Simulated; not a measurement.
Reactions of C2H3BClF3O, SMILES `FC(F)(F)COBCl`.

Program: an electronic-structure code. Geometries: PBE0-D4/def2-TZVP. ΔE: electronic, gas phase. CBS: MP2 limit from def2 TZ/QZ plus the TZ coupled-cluster correction, frozen cores. This one scheme is used for every species. DFT in def2-TZVPP. B3LYP here is the variant with VWN-RPA as its local correlation; programs differ in this. Elements past krypton have def2 core potentials. For Ga, Te outer-core shells are correlated without core-valence functions, which leaves a few kJ/mol of doubt a bond. Scalar relativity is left out up to krypton. One conformer a species, not always the lowest. Close contacts that the SMILES don't draw, and that count in the energies: F···Al 2.03 Å in `[F][Al]([F])[O]CC(F)(F)F`; Cl···Al 2.55 Å in `[CH3][Al]([CH3])[O]BCl`.

```
                                                                          reaction  r2SCAN-D4 (kJ/mol)  PBE0-D4 (kJ/mol)  B3LYP-D4 (kJ/mol)  ωB97M-V (kJ/mol)
                                  `FC(F)(F)COBCl` + CH₃SH → `CSBCl` + `OCC(F)(F)F`                  41                38                 48                48
        `FC(F)(F)COBCl` + `[OH][Al]([F])[F]` → `[F][Al]([F])[O]CC(F)(F)F` + `OBCl`                 -27               -22                -18               -24
                   `FC(F)(F)COBCl` + `[NH2][GaH2]` → `NBCl` + `FC(F)(F)C[O][GaH2]`                 -25               -25                -26               -24
`FC(F)(F)COBCl` + `[CH3][Al]([CH3])[OH]` → `[CH3][Al]([CH3])[O]BCl` + `OCC(F)(F)F`                 -33               -33                -26               -32
                                 `FC(F)(F)COBCl` + CH₃NH₂ → `CNC(F)(F)F` + `COBCl`                 -19               -17                -17               -17
             `FC(F)(F)COBCl` + `O[SiH2][SiH3]` → `[SiH3][SiH2]OBCl` + `OCC(F)(F)F`                  -8                -9                 -9                -8
                                `FC(F)(F)COBCl` + H₂Te → `ClB[TeH]` + `OCC(F)(F)F`                  72                68                 79                81
                                     `FC(F)(F)COBCl` + H–F → `FCC(F)(F)F` + `OBCl`                  -7                -2                 -4                -4
                 `FC(F)(F)COBCl` + `B[CH2][GaH2]` → `BCBCl` + `FC(F)(F)C[O][GaH2]`                  59                63                 60                61
                                 `FC(F)(F)COBCl` + CH₃NH₂ → `CNBCl` + `OCC(F)(F)F`                 -15               -18                -14               -14
```

(1) Give the CCSD(T)/CBS values in the same order. (Estimate.)

Largest T1 diagnostic: 0.014, for `[NH2][GaH2]`.

Results:

(1) The calculation gave: 44, -20, -20, -31, -13, -8, 69, 5, 62, -14 kJ/mol.

Wall times of runs on species here (2 to 13 atoms): PBE0-D4/def2-TZVPP single point (24 runs), 0.15 to 13 s each on 2 to 4 threads, plus one NVIDIA H100 GPU for 3 of the runs; r2SCAN-D4/def2-TZVPP single point (24 runs), 0.5 to 13 s each on 2 to 4 threads, plus one NVIDIA H100 GPU for 3 of the runs; PBE0-D4/def2-TZVP relaxation (24 runs), 0.76 s to 2.2 min each on 2 to 4 threads, plus one NVIDIA H100 GPU for 3 of the runs; PBE0-D4/def2-TZVP vibrational analysis (20 runs), 1.2 s to 4.7 min each on 2 to 4 threads. They ran on various AMD EPYC, Arm Neoverse and Intel Xeon processors (where recorded). Some hosts and some GPUs were shared, so the times are rough. The program was a development build.
